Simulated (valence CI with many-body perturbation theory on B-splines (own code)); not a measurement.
## Ra73+: electric-dipole lines

Level of theory: configuration interaction combined with many-body perturbation theory (CI+MBPT): five valence electrons over a frozen Dirac-Fock core [Ne], radial functions for each j: 9 s, 9 p, 8 d, 6 f, 3 g, 1 h, with the one-electron correlation potential Σ1, the two-electron term Σ2, the three-electron term Σ3, Breit, model QED; selected CI, second order for the rest (own B-spline code, finite nucleus).

No measured spectrum was set against this ion. As an estimate, large intervals hold to a few tenths of a per cent, small ones and those within an open d or f shell to about a per cent. Among the levels kept, up to 620 cm⁻¹ of a level comes from second order outside the variational space, and about a tenth of that is noise between levels of different J, which matters for small intervals.

Lines 51 to 100 of 205 in falling wavelength, among levels below 122.27 Ry, chosen from the strongest by gf and those to the six lowest levels. Wavelengths and rates use the calculated energies. Electric multipoles are in the length gauge, E1 and E2 with the static RPA response of the core. Weak lines are less certain than strong ones. Lines between different terms over intervals too small for the method are left out, as are lines whose strength nearly cancels. The highest levels of a list are the least certain.

Levels are named by their leading jj configuration (3d3/2^4 stands for four electrons in 3d with j = 3/2), which in mixed levels can hold well under half, so a name can repeat and another be missing. Letters in brackets count levels of one name in rising energy.

```tsv
λ vac (Å)	Upper	Lower	A (s⁻¹)	S (a.u.)
46.73	(3s 3p1/2^2 3p3/2^2) J=3/2	(3s^2 3p1/2 3p3/2^2) J=3/2	2.77e+10	5.57e-03
46.59	(3s 3p1/2^2 3d3/2^2) J=5/2	(3s 3p1/2^2 3p3/2 3d3/2) J=5/2 [b]	1.52e+10	4.55e-03
46.58	(3s 3p1/2^2 3p3/2 3d5/2) J=7/2 [b]	(3s^2 3p1/2 3p3/2 3d5/2) J=9/2	6.27e+10	2.50e-02
46.48	(3s^2 3p1/2 3d3/2 3d5/2) J=5/2 [a]	(3s^2 3p1/2 3p3/2 3d5/2) J=7/2 [b]	2.07e+10	6.14e-03
46.28	(3s 3p1/2^2 3p3/2 3d3/2) J=3/2 [b]	(3s^2 3p1/2 3p3/2 3d3/2) J=5/2 [a]	4.08e+10	7.99e-03
46.05	(3s^2 3p1/2 3p3/2 3d3/2) J=5/2 [a]	(3s^2 3p1/2 3p3/2^2) J=5/2	1.27e+10	3.67e-03
45.78	(3s 3p1/2^2 3p3/2 3d3/2) J=5/2 [b]	(3s^2 3p1/2 3p3/2 3d3/2) J=3/2 [a]	9.79e+09	2.78e-03
45.68	(3s 3p1/2^2 3p3/2^2) J=1/2	(3s^2 3p1/2 3p3/2^2) J=3/2	5.00e+08	4.70e-05
45.03	(3s 3p1/2^2 3d3/2^2) J=5/2	(3s 3p1/2^2 3p3/2 3d3/2) J=3/2 [b]	3.27e+10	8.84e-03
45.00	(3s^2 3p1/2 3p3/2 3d3/2) J=3/2 [a]	(3s^2 3p1/2 3p3/2^2) J=5/2	4.05e+10	7.28e-03
44.61	(3s^2 3p1/2 3d3/2 3d5/2) J=9/2	(3s^2 3p1/2 3p3/2 3d5/2) J=7/2 [b]	5.01e+09	2.19e-03
44.41	(3s 3p1/2^2 3p3/2 3d3/2) J=1/2 [b]	(3s^2 3p1/2 3p3/2 3d3/2) J=3/2 [a]	9.21e+10	7.96e-03
44.19	(3s 3p1/2^2 3p3/2 3d5/2) J=3/2 [b]	(3s^2 3p1/2 3p3/2 3d5/2) J=5/2 [a]	1.98e+10	3.36e-03
44.11	(3s 3p1/2^2 3p3/2 3d5/2) J=5/2 [b]	(3s^2 3p1/2 3p3/2 3d5/2) J=3/2 [a]	1.27e+10	3.22e-03
44.02	(3s 3p1/2^2 3p3/2 3d5/2) J=7/2 [b]	(3s^2 3p1/2 3p3/2 3d5/2) J=7/2 [a]	3.01e+10	1.01e-02
43.80	(3s 3p1/2^2 3p3/2 3d3/2) J=5/2 [a]	(3s 3p1/2^2 3p3/2^2) J=5/2	7.79e+09	1.94e-03
43.78	(3s^2 3p1/2 3p3/2 3d3/2) J=5/2 [a]	(3s^2 3p1/2 3p3/2^2) J=3/2	3.23e+08	8.02e-05
43.64	(3s^2 3p1/2 3p3/2 3d3/2) J=7/2	(3s^2 3p1/2 3p3/2^2) J=5/2	3.43e+09	1.13e-03
43.44	(3s 3p1/2^2 3p3/2 3d3/2) J=3/2 [a]	(3s 3p1/2^2 3p3/2^2) J=5/2	2.68e+10	4.34e-03
43.40	(3s 3p1/2^2 3p3/2 3d3/2) J=3/2 [b]	(3s 3p1/2^2 3p3/2^2) J=3/2	2.02e+10	3.26e-03
43.31	(3s^2 3p1/2 3d3/2 3d5/2) J=7/2 [a]	(3s^2 3p1/2 3p3/2 3d5/2) J=5/2 [a]	5.04e+09	1.62e-03
43.13	(3s^2 3p1/2^2 3d3/2) J=3/2	(3s^2 3p1/2^2 3p3/2) J=3/2	1.99e+10	3.15e-03
43.04	(3s^2 3p1/2 3p3/2 3d3/2) J=1/2 [a]	(3s^2 3p1/2 3p3/2^2) J=3/2	8.95e+09	7.05e-04
42.83	(3s^2 3p1/2 3p3/2 3d3/2) J=3/2 [a]	(3s^2 3p1/2 3p3/2^2) J=3/2	2.53e+08	3.92e-05
42.37	(3s^2 3p1/2 3d3/2^2) J=1/2	(3s^2 3p1/2 3p3/2 3d3/2) J=1/2 [b]	2.81e+10	2.11e-03
42.05	(3s^2 3p1/2 3d3/2^2) J=5/2	(3s^2 3p1/2 3p3/2 3d3/2) J=7/2	1.01e+10	2.22e-03
42.01	(3s 3p1/2^2 3d3/2^2) J=3/2	(3s 3p1/2^2 3p3/2 3d3/2) J=3/2 [a]	2.40e+10	3.52e-03
41.84	(3s 3p1/2^2 3d3/2^2) J=5/2	(3s 3p1/2^2 3p3/2 3d3/2) J=7/2	1.65e+10	3.57e-03
41.72	(3s 3p1/2^2 3p3/2 3d3/2) J=7/2	(3s 3p1/2^2 3p3/2^2) J=5/2	9.19e+09	2.64e-03
40.14	(3s^2 3p1/2 3d3/2 3d5/2) J=9/2	(3s^2 3p1/2 3p3/2 3d5/2) J=9/2	2.49e+10	7.94e-03
40.03	(3s^2 3p1/2 3d3/2^2) J=5/2	(3s^2 3p1/2 3p3/2 3d3/2) J=5/2 [a]	1.26e+10	2.39e-03
39.94	(3s 3p1/2^2 3d3/2^2) J=5/2	(3s 3p1/2^2 3p3/2 3d3/2) J=5/2 [a]	1.49e+10	2.80e-03
39.50	(3s^2 3p1/2 3d3/2^2) J=3/2	(3s^2 3p1/2 3p3/2 3d3/2) J=5/2 [b]	1.71e+10	2.08e-03
38.86	(3s^2 3p1/2 3p3/2 3d3/2) J=1/2 [b]	(3s^2 3p1/2 3p3/2^2) J=1/2	2.58e+09	1.49e-04
38.46	(3s^2 3p1/2 3p3/2 3d3/2) J=3/2 [b]	(3s^2 3p1/2 3p3/2^2) J=1/2	2.39e+09	2.69e-04
38.39	(3s^2 3p1/2 3p3/2 3d3/2) J=5/2 [b]	(3s^2 3p1/2 3p3/2^2) J=5/2	5.07e+09	8.49e-04
38.19	(3s^2 3p1/2 3p3/2^2) J=3/2	(3s^2 3p1/2^2 3d5/2) J=5/2	1.37e+07	1.51e-06
36.80	(3s^2 3p1/2 3p3/2 3d3/2) J=5/2 [b]	(3s^2 3p1/2 3p3/2^2) J=3/2	8.08e+08	1.19e-04
36.61	(3s^2 3p1/2 3p3/2^2) J=5/2	(3s^2 3p1/2^2 3d5/2) J=5/2	9.48e+07	1.38e-05
36.26	(3s^2 3p1/2 3p3/2 3d3/2) J=3/2 [b]	(3s^2 3p1/2 3p3/2^2) J=5/2	6.23e+09	5.87e-04
35.17	(3s^2 3p1/2 3p3/2 3d3/2) J=1/2 [b]	(3s^2 3p1/2 3p3/2^2) J=3/2	1.40e+10	6.01e-04
34.84	(3s^2 3p1/2 3p3/2 3d3/2) J=3/2 [b]	(3s^2 3p1/2 3p3/2^2) J=3/2	6.05e+08	5.05e-05
31.77	(3s 3p1/2^2 3p3/2 3d5/2) J=7/2 [a]	(3s^2 3p1/2 3p3/2 3d3/2) J=5/2 [b]	1.10e+10	1.39e-03
30.28	(3s 3p1/2^2 3p3/2 3d5/2) J=7/2 [b]	(3s^2 3p1/2 3p3/2 3d3/2) J=5/2 [b]	1.80e+10	1.97e-03
27.65	(3s^2 3p1/2 3p3/2 3d5/2) J=3/2 [a]	(3s^2 3p1/2 3p3/2^2) J=1/2	4.77e+09	1.99e-04
27.51	(3s^2 3p1/2 3p3/2 3d5/2) J=7/2 [a]	(3s^2 3p1/2 3p3/2^2) J=5/2	2.40e+09	1.97e-04
26.91	(3s 3p1/2^2 3p3/2 3d5/2) J=3/2 [a]	(3s 3p1/2^2 3p3/2^2) J=1/2	4.52e+10	1.74e-03
26.56	(3s 3p1/2^2 3p3/2 3d5/2) J=3/2 [a]	(3s 3p1/2^2 3p3/2^2) J=3/2	1.90e+11	7.02e-03
26.50	(3s^2 3p1/2 3p3/2 3d5/2) J=3/2 [a]	(3s^2 3p1/2 3p3/2^2) J=5/2	5.28e+10	1.94e-03
26.26	(3s^2 3p1/2 3p3/2 3d5/2) J=5/2 [a]	(3s^2 3p1/2 3p3/2^2) J=5/2	2.75e+11	1.47e-02
```

Cost: the run behind this needed 5.6 min of wall time on one thread of AMD EPYC 7R43 (Zen 3). The host was shared with other jobs.
